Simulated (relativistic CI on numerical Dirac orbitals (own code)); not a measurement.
Method of calculation: Dirac-Coulomb-Breit CI, KLI orbitals optimised for each configuration, a model potential for QED, unscaled Slater integrals (own radial code, finite nucleus).

Configuration list (outside the closed core [Ar] 3d10): 4s2.4p6.4d, 4s2.4p6.4f, 4s2.4p5.4d2, 4s2.4p5.4d.4f, 4s.4p6.4d2, 4s.4p6.4d.4f, 4s2.4p6.5s, 4s2.4p6.5p, 4s2.4p5.4d.5s, 4s2.4p6.5d, 4s2.4p6.5f, 4s2.4p6.5g, 4s2.4p5.4d.5p, 4p6.4d2.4f, 4s.4p6.4f.5s, 4s2.4p5.4d.5d, 4s2.4p6.6s, 4p6.4d3, 4p5.4d4, 4p5.4d3.4f, 4p6.4d.4f2, 4p6.4f3, 4p5.4d2.4f2, 4p5.4d.4f3, 4p6.4f2.5s, 4s.4p6.4f2, 4s.4p5.4f3, 4s.4p6.4f.5p, 4s.4p5.4f2.5p, 4p6.4f2.5p. Double excitations out of closed p, d and f shells are left out; levels of such configurations are missing from the list, as are those of other unlisted configurations, and high levels can miss mixing partners. These lack a partner that the ground configuration has and come out too high: 4s2.4p5.4d.5s, 4s2.4p5.4d.5p, 4s2.4p5.4d.5d, 4s2.4p6.5d, 4s2.4p6.5f.

At this charge energies of transitions that change n are usually good to better than 1 %, and those within a shell (Δn = 0) to a few per cent.

Outline of the computed level scheme of Ds LXXIV. Lowest level of each configuration: 4s2.4p6.4d 2D_3/2 at 0.000 eV; 4s2.4p5.4d2 4D°_3/2 at 292.271 eV; 4s2.4p6.4f 2F°_5/2 at 524.305 eV; 4s2.4p5.4d.4f 4G_5/2 at 772.355 eV.

Some strong electric-dipole decays among the lowest 45 levels: 4s2.4p6.4f 2F°_5/2 → 4s2.4p6.4d 2D_3/2 (7.9e+12 s⁻¹); 4s2.4p5.4d2 2D°_5/2 → 4s2.4p6.4d 2D_5/2 (6.9e+12 s⁻¹); 4s2.4p5.4d2 2P°_1/2 → 4s2.4p6.4d 2D_3/2 (5.8e+12 s⁻¹); 4s2.4p5.4d2 2P°_3/2 → 4s2.4p6.4d 2D_5/2 (5.1e+12 s⁻¹); 4s2.4p5.4d2 2D°_3/2 → 4s2.4p6.4d 2D_3/2 (5.0e+12 s⁻¹); 4s2.4p5.4d.4f 2H_9/2 → 4s2.4p5.4d2 2G°_7/2 (3.4e+12 s⁻¹); 4s2.4p5.4d2 2F°_7/2 → 4s2.4p6.4d 2D_5/2 (3.1e+12 s⁻¹); 4s2.4p5.4d.4f 4G_7/2 → 4s2.4p5.4d2 4F°_5/2 (2.7e+12 s⁻¹).

LS names give the leading component of a level, which can be under half, so a name can repeat, a term be missing and a line seem to break the LS rules.

Cost: the calculation behind this needed 11 s of wall time on one thread of AMD EPYC 9R45 (Zen 5). The host was shared with other jobs.
